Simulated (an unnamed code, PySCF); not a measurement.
Molecule: BH, net charge 0, singlet state. SMILES: [BH]
Geometry: optimised at B3LYP-D3(BJ)/def2-TZVP (unnamed code).

Wanted: vertical electron affinity (to the doublet state of charge -1; a negative value means that the extra electron is unbound and the number depends on the basis; each state is the SCF solution reached for its spin; the UHF <S^2> is 1.13 for the doublet (pure: 0.75); for the doublet T1 is 0.116; for the singlet the Hartree-Fock reference is unstable and T1 is 0.014), in eV. Cores are frozen in MP2, double hybrids, RPA and coupled cluster. Open shells: UHF or UKS. Spin-orbit coupling is left out. Non-relativistic. Only the aug- sets hold the full diffuse shells that anions need, so the other rows hang on the basis. CBS marks a two-point X^-3 extrapolation of the correlation energy; Hartree-Fock from the larger set. The bracket is a focal-point correction in the basis named.

```json
[
 {"level": "HF/aug-cc-pVQZ", "program": "unnamed code", "vertical electron affinity (eV)": "-0.31"},
 {"level": "HF/def2-QZVPPD", "program": "unnamed code", "vertical electron affinity (eV)": "?"},
 {"level": "PBE/def2-TZVPD", "program": "unnamed code", "vertical electron affinity (eV)": "0.26"},
 {"level": "PBE0/def2-TZVPD", "program": "unnamed code", "vertical electron affinity (eV)": "0.20"},
 {"level": "BHLYP/def2-TZVPD", "program": "unnamed code", "vertical electron affinity (eV)": "-0.03"},
 {"level": "M06-2X/def2-TZVPD", "program": "PySCF", "vertical electron affinity (eV)": "-0.04"},
 {"level": "wB97X-V/def2-TZVPD", "program": "unnamed code", "vertical electron affinity (eV)": "0.00"},
 {"level": "MP2/aug-cc-pVTZ", "program": "unnamed code", "vertical electron affinity (eV)": "?"},
 {"level": "MP2/aug-cc-pVQZ", "program": "unnamed code", "vertical electron affinity (eV)": "-0.08"},
 {"level": "RI-MP2/aug-cc-pVTZ", "program": "unnamed code", "vertical electron affinity (eV)": "-0.08"},
 {"level": "RI-MP2/def2-QZVPPD", "program": "unnamed code", "vertical electron affinity (eV)": "-0.15"},
 {"level": "RI-MP2/CBS(aug-cc-pVTZ,aug-cc-pVQZ)", "program": "unnamed code", "vertical electron affinity (eV)": "-0.08"},
 {"level": "SCS-MP2/def2-SVPD", "program": "unnamed code", "vertical electron affinity (eV)": "?"},
 {"level": "CCSD(T)/aug-cc-pVDZ", "program": "unnamed code", "vertical electron affinity (eV)": "-0.04"},
 {"level": "CCSD(T)/def2-TZVPPD", "program": "unnamed code", "vertical electron affinity (eV)": "?"},
 {"level": "CCSD(T)/aug-cc-pVQZ", "program": "unnamed code", "vertical electron affinity (eV)": "0.06"},
 {"level": "CCSD(T)/def2-QZVPPD", "program": "unnamed code", "vertical electron affinity (eV)": "-0.04"},
 {"level": "RI-MP2/CBS(aug-cc-pVTZ,aug-cc-pVQZ)+[CCSD(T)-MP2]/aug-cc-pVDZ", "program": "unnamed code", "vertical electron affinity (eV)": "?"},
 {"level": "RI-MP2/CBS(def2-TZVPPD,def2-QZVPPD)+[CCSD(T)-MP2]/def2-SVPD", "program": "unnamed code", "vertical electron affinity (eV)": "-0.10"},
 {"level": "RI-MP2/CBS(def2-TZVPPD,def2-QZVPPD)+[CCSD(T)-MP2]/def2-QZVPPD", "program": "unnamed code", "vertical electron affinity (eV)": "-0.03"},
 {"level": "CCSD(T)/CBS(aug-cc-pVTZ,aug-cc-pVQZ)", "program": "unnamed code", "vertical electron affinity (eV)": "0.06"}
]
```

**Question.** Complete the blanks.

**Answer.** 
- HF/def2-QZVPPD, vertical electron affinity (eV): -0.39
- MP2/aug-cc-pVTZ, vertical electron affinity (eV): -0.09
- SCS-MP2/def2-SVPD, vertical electron affinity (eV): -0.57
- CCSD(T)/def2-TZVPPD, vertical electron affinity (eV): -0.14
- RI-MP2/CBS(aug-cc-pVTZ,aug-cc-pVQZ)+[CCSD(T)-MP2]/aug-cc-pVDZ, vertical electron affinity (eV): 0.01
